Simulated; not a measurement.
Values are calculated unless marked as measured or tabulated.
Q: Neutral francium, [Rn] 7s1. Level of theory: non-relativistic Kohn-Sham, r2SCAN, spin-polarised, spherical densities, point nucleus; meta-GGA in the generalised Kohn-Sham scheme (a radial shooting solver on a logarithmic mesh with Libxc functionals). Every spin shell is full or empty, so the densities are truly spherical. Functionals are evaluated on that one density, not self-consistently. Rank these orbital-free kinetic functionals by their error against the exact value of the orbitals, and give that value: Thomas-Fermi, von Weizsacker, TF + vW, TF + vW/9, TF + vW/5, LC94, APBEK, revAPBEK, Perdew 92, Pearson, LKT, PG1, DePristo-Kress, Ernzerhof.

A: Exact: 22475.5 hartree. From best to worst, with 100 (|E| - |E exact|)/|E exact| (equal figures are ties): LC94 +0.05, APBEK +0.07, DePristo-Kress -0.18, revAPBEK +0.20, Ernzerhof -0.45, Perdew 92 -0.64, TF + vW/9 -0.65, Pearson -0.79, TF + vW/5 +2.41, Thomas-Fermi -4.47, PG1 +12.03, LKT +15.44, TF + vW +29.95, von Weizsacker -65.58.

Time and hardware: the calculation behind this took 0.48 s of wall time on one thread (processor not recorded).
